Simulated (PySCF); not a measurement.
Precursor series W Cl-CH3. Isolated molecules, 0 K electronic values unless said otherwise. One relaxed conformer stands for each flexible species; it need not be the lowest.

Level of theory: PBE-D3(BJ)/def2-TZVP // PBE-D3(BJ)/def2-SVP (PySCF). All candidates: neutral, multiplicity 1. 

The LUMO is -3.67 eV, the HOMO is -6.32 eV and the HOMO–LUMO gap is 2.66 eV.

### Question
Identify which member has these values.
A) [W(Cl)6]
B) [W(Cl)(CH3)5]
C) [W(Cl)4(CH3)2]
D) [W(Cl)3(CH3)3]

### Answer
B, [W(Cl)(CH3)5]. The others give [W(Cl)6]: -5.74 eV, -7.85 eV, 2.11 eV; [W(Cl)4(CH3)2]: -5.16 eV, -7.12 eV, 1.96 eV; [W(Cl)3(CH3)3]: -4.50 eV, -7.11 eV, 2.60 eV
